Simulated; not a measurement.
Results at the PBE0-D4/def2-TZVP geometry: HOMO–LUMO gap (B3LYP/def2-TZVPP) 7.04 eV; HOMO–LUMO gap (PBE/def2-TZVPP) 5.29 eV; size of the dipole moment (B3LYP/def2-TZVPP) 1.32 D.

Each molecule was computed in one conformer, which needn't be the lowest.

Which molecule gave them?
A. `[SiH3]CBS`
B. `[OH][Al]([F])[CH2]Cl`
C. `C=C[Si](O)(O)S`
D. `CNC(N)=O`

B. The others give `CNC(N)=O`: 7.39, 5.63, 3.80; `C=C[Si](O)(O)S`: 6.27, 4.53, 1.62; `[SiH3]CBS`: 6.61, 4.96, 1.36.

B3LYP here is the variant with VWN-RPA as its local correlation; programs differ in this.

Wall times of runs on species here: PBE0-D4/def2-TZVP vibrational analysis (2 runs), 2.7 to 3.5 min each. They ran on 2 threads of Arm Neoverse V1 or Arm Neoverse V2. Shared hosts; development build.
